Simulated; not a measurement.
Values are calculated unless marked as measured or tabulated.
Bk II, 96 electrons, occupied as [Rn] 5f9 7s1. Code: a radial shooting solver on a logarithmic mesh with Libxc functionals. Model: scalar-relativistic Kohn-Sham, r2SCAN, spin-polarised, spherical densities, finite nucleus; open shells are filled with parallel spins first (spin-orbit coupling, left out, can overturn this in heavy ions); meta-GGA in the generalised Kohn-Sham scheme; Fermi nuclear charge, rms radius 5.82 fm (estimated from 0.836 A^(1/3) + 0.57 fm); hard spherical wall at 1.5 bohr.

Normalised radial functions P(r) = r R(r), r in bohr:

r           5f up  5f down    6p up
0.001618   0.0000   0.0000   0.0125
0.001839   0.0000   0.0000   0.0153
0.00209    0.0000   0.0000   0.0186
0.002376   0.0000   0.0000   0.0227
0.0027     0.0000   0.0000   0.0277
0.003044   0.0000   0.0000   0.0333
0.00346    0.0000   0.0000   0.0404
0.003932   0.0000   0.0000   0.0489
0.004469   0.0000   0.0000   0.0592
0.00508    0.0000   0.0000   0.0713
0.005727   0.0000   0.0000   0.0847
0.006509   0.0000   0.0000   0.1014
0.007398   0.0001   0.0001   0.1207
0.008408   0.0001   0.0001   0.1429
0.009556   0.0002   0.0002   0.1679
0.01077    0.0003   0.0003   0.1939
0.01225    0.0005   0.0005   0.2240
0.01392    0.0008   0.0008   0.2557
0.01582    0.0012   0.0012   0.2879
0.01798    0.0018   0.0019   0.3187
0.02027    0.0028   0.0028   0.3441
0.02304    0.0043   0.0043   0.3645
0.02619    0.0066   0.0066   0.3740
0.02976    0.0100   0.0101   0.3681
0.03383    0.0151   0.0152   0.3421
0.03844    0.0226   0.0227   0.2916
0.04335    0.0325   0.0326   0.2196
0.04927    0.0473   0.0475   0.1160
0.05599    0.0678   0.0680  -0.0115
0.06364    0.0956   0.0960  -0.1543
0.07233    0.1324   0.1329  -0.2973
0.08155    0.1762   0.1769  -0.4133
0.09269    0.2338   0.2347  -0.4944
0.1053     0.3023   0.3034  -0.5078
0.1197     0.3797   0.3810  -0.4351
0.1361     0.4615   0.4630  -0.2713
0.1534     0.5359   0.5375  -0.0477
0.1744     0.6035   0.6051   0.2303
0.1982     0.6471   0.6485   0.4929
0.2253     0.6535   0.6545   0.6721
0.256      0.6101   0.6105   0.7061
0.2887     0.5161   0.5157   0.5747
0.3281     0.3564   0.3548   0.2680
0.3729     0.1404   0.1371  -0.1536
0.4238    -0.1194  -0.1242  -0.5897
0.4817    -0.4025  -0.4084  -0.9180
0.5474    -0.6831  -0.6888  -1.0282
0.6172    -0.9196  -0.9228  -0.8761
0.7015    -1.1191  -1.1176  -0.4479
0.7973    -1.2424  -1.2368   0.1689
0.9062    -1.2692  -1.2645   0.8160
1.03      -1.1780  -1.1784   1.2869
1.161     -0.9609  -0.9645   1.3747
1.32      -0.5633  -0.5660   0.9404
1.5       0.0000  0.0000   0.0000

5f up: eigenvalue 137.28 eV, 1 radial node at r = 0.400 bohr, <r> = 0.860 bohr, 90 % of the charge inside 1.18 bohr. 5f down: eigenvalue 143.66 eV, 1 radial node at r = 0.400 bohr, <r> = 0.860 bohr, 90 % of the charge inside 1.18 bohr. 6p up: eigenvalue 192.78 eV, 4 radial nodes at r = 0.0554, 0.157, 0.357, 0.771 bohr, <r> = 0.939 bohr, 90 % of the charge inside 1.28 bohr.

Run time: the run behind this took 0.27 s of wall time on one thread (processor not recorded).
